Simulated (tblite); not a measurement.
Input of a run (GFN2-xTB geometry optimisation, gas phase (tblite 0.8.0)), started from a force field or distance geometry:
```
{"job": {"kind": "relax", "xc": "GFN2-xTB", "basis": "xTB"}, "charge": 0, "multiplicity": 1}
C      0.411900    -0.782800    -1.470600
C      0.366900     0.125700    -0.292200
N      1.453300     0.686000     0.155500
Si     2.966900     0.359600    -0.736100
C     -0.961900     0.326700     0.379300
C     -0.773200     1.251700     1.521700
O     -1.586500    -0.879100     0.633900
C     -2.763200    -1.345800     0.154900
O     -3.433800    -0.650100    -0.651300
H      0.396600    -1.820500    -1.053800
H      1.354000    -0.646200    -2.055400
H     -0.488900    -0.680300    -2.101800
H      2.774800     0.829400    -2.095300
H      4.052100     1.128700    -0.105200
H      3.287400    -1.068900    -0.696200
H     -1.647900     0.866100    -0.337300
H     -0.489500     2.262700     1.141100
H     -0.011500     0.959300     2.261300
H     -1.715700     1.403000     2.114500
H     -3.197000    -2.314700     0.410800
```

Output (eV, eV/Å):
```
step      E/eV     max force
  0    -791.02772    5.295
  1    -791.43470    5.683
  2    -791.64775    1.658
  3    -791.70695    0.939
  4    -791.77898    0.905
  5    -791.84075    1.206
  6    -791.90441    0.754
  7    -791.93497    0.417
  8    -791.96575    0.482
  9    -791.99707    0.560
 10    -792.02960    0.408
 11    -792.05641    0.336
 12    -792.07693    0.255
 13    -792.09106    0.295
 14    -792.10218    0.248
 15    -792.11262    0.203
 16    -792.12271    0.234
 17    -792.13168    0.257
 18    -792.13867    0.200
 19    -792.14380    0.155
 20    -792.14803    0.143
 21    -792.15220    0.171
 22    -792.15636    0.160
 23    -792.15983    0.139
 24    -792.16225    0.114
 25    -792.16403    0.102
 26    -792.16568    0.111
 27    -792.16736    0.117
 28    -792.16893    0.103
 29    -792.17036    0.103
 30    -792.17175    0.118
 31    -792.17315    0.104
 32    -792.17445    0.080
 33    -792.17562    0.079
 34    -792.17676    0.087
 35    -792.17803    0.104
 36    -792.17941    0.099
 37    -792.18079    0.083
 38    -792.18209    0.091
 39    -792.18331    0.104
 40    -792.18442    0.095
 41    -792.18540    0.072
 42    -792.18621    0.057
 43    -792.18686    0.053
 44    -792.18734    0.052
 45    -792.18763    0.036
 46    -792.18779    0.025
 47    -792.18789    0.022
 48    -792.18797    0.022
 49    -792.18806    0.021
 50    -792.18814    0.023
 51    -792.18821    0.026
 52    -792.18829    0.023
 53    -792.18841    0.028
 54    -792.18856    0.028
 55    -792.18869    0.022
 56    -792.18879    0.024
 57    -792.18887    0.024
 58    -792.18897    0.024
 59    -792.18910    0.025
 60    -792.18926    0.034
 61    -792.18944    0.036
 62    -792.18962    0.029
 63    -792.18983    0.032
 64    -792.19005    0.032
 65    -792.19028    0.043
 66    -792.19053    0.047
 67    -792.19083    0.045
 68    -792.19120    0.052
 69    -792.19157    0.039
 70    -792.19181    0.032
 71    -792.19195    0.027
 72    -792.19210    0.031
 73    -792.19230    0.037
 74    -792.19249    0.038
 75    -792.19263    0.034
 76    -792.19276    0.025
 77    -792.19294    0.026
 78    -792.19310    0.029
 79    -792.19329    0.028
 80    -792.19340    0.024
 81    -792.19349    0.027
 82    -792.19362    0.028
 83    -792.19382    0.038
 84    -792.19406    0.045
 85    -792.19430    0.046
 86    -792.19451    0.033
 87    -792.19474    0.036
 88    -792.19500    0.040
 89    -792.19533    0.071
 90    -792.19575    0.099
 91    -792.19638    0.104
 92    -792.19711    0.093
 93    -792.19791    0.058
 94    -792.19829    0.059
 95    -792.19891    0.052
 96    -792.19935    0.056
 97    -792.19985    0.051
 98    -792.20031    0.065
 99    -792.20076    0.056
100    -792.20122    0.046
101    -792.20171    0.063
102    -792.20208    0.066
103    -792.20259    0.049
104    -792.20304    0.053
105    -792.20359    0.050
106    -792.20406    0.049
107    -792.20473    0.046
108    -792.20533    0.048
109    -792.20592    0.055
110    -792.20658    0.061
111    -792.20737    0.080
112    -792.20852    0.085
113    -792.21010    0.086
114    -792.21150    0.098
115    -792.21196    0.140
116    -792.21278    0.223
117    -792.21413    0.085
118    -792.21485    0.067
119    -792.21602    0.088
120    -792.21730    0.089
121    -792.21885    0.102
122    -792.22040    0.113
123    -792.22178    0.094
124    -792.22327    0.132
125    -792.22486    0.130
126    -792.22691    0.107
127    -792.22839    0.149
128    -792.22940    0.061
129    -792.22995    0.048
130    -792.23042    0.044
131    -792.23078    0.043
132    -792.23120    0.045
133    -792.23145    0.033
134    -792.23163    0.035
135    -792.23181    0.037
136    -792.23202    0.039
137    -792.23227    0.038
138    -792.23252    0.028
139    -792.23272    0.024
140    -792.23288    0.029
141    -792.23301    0.032
142    -792.23315    0.031
143    -792.23333    0.031
144    -792.23357    0.033
145    -792.23386    0.041
146    -792.23417    0.042
147    -792.23448    0.050
148    -792.23475    0.034
149    -792.23499    0.036
150    -792.23521    0.031
151    -792.23539    0.022
152    -792.23553    0.024
153    -792.23565    0.023
154    -792.23575    0.021
155    -792.23582    0.022
156    -792.23589    0.021
157    -792.23596    0.018
158    -792.23604    0.018
159    -792.23612    0.017
160    -792.23620    0.017
161    -792.23628    0.019
162    -792.23636    0.020
163    -792.23646    0.025
164    -792.23659    0.034
165    -792.23677    0.034
166    -792.23697    0.033
167    -792.23714    0.031
168    -792.23728    0.028
169    -792.23744    0.026
170    -792.23761    0.027
171    -792.23777    0.022
172    -792.23786    0.015
173    -792.23791    0.018
174    -792.23794    0.016
175    -792.23798    0.012
176    -792.23801    0.010
177    -792.23803    0.011
178    -792.23806    0.012
179    -792.23808    0.010
```

Problem. Summarise the run.

Solution. The energy falls by 116.8 kJ/mol over 179 L-BFGS steps, the largest force on an atom goes from 5.29 to 0.010 eV/Å, and the atoms move by 0.709 Å rms after alignment. The bond that changes most is N3–Si4 (C=N nitrogen to SiH3 silicon), which shortens by 0.074 Å. Bonds longer at the end by more than 0.005 Å: 7 of 19; shorter: 12. Among the angles that change most is C2–N3–Si4, from 117.2° to 138.2°. Among the dihedrals that turn most is C2–N3–Si4–H15, from -62° to -4°. The energy never rose by more than 1e-5 eV on the way. The first step brought 34 % of the lowering.

Problem. What are the final bond lengths?

Solution. C1–C2 1.497 Å, C2=N3 1.251 Å, N3–Si4 1.713 Å, C2–C5 1.526 Å, C5–C6 1.523 Å, C5–O7 1.436 Å, O7–C8 1.317 Å, C8=O9 1.196 Å, C1–H10 1.089 Å, C1–H11 1.085 Å, C1–H12 1.090 Å, Si4–H13 1.460 Å, Si4–H14 1.461 Å, Si4–H15 1.471 Å, C5–H16 1.100 Å, C6–H17 1.085 Å, C6–H18 1.087 Å, C6–H19 1.087 Å, C8–H20 1.104 Å. Numbering counts from 1 in the input's order; the species is `C/C(=N\[SiH3])[C@H](C)OC=O`.

Its lowest GFN2-xTB frequency is 10 cm⁻¹, too small to tell a flat minimum from a shallow saddle. The numbers are those of one conformer.

The numbers are calculated, not measured.

Wall-clock times with 20 atoms in the input: GFN2-xTB harmonic vibrations run, 0.67 s; GFN2-xTB geometry optimisation, 1.2 s. They ran on one thread of Arm Neoverse V2. The times give a sense of scale, and aren't a controlled comparison. The hosts were shared, so the times are rough.
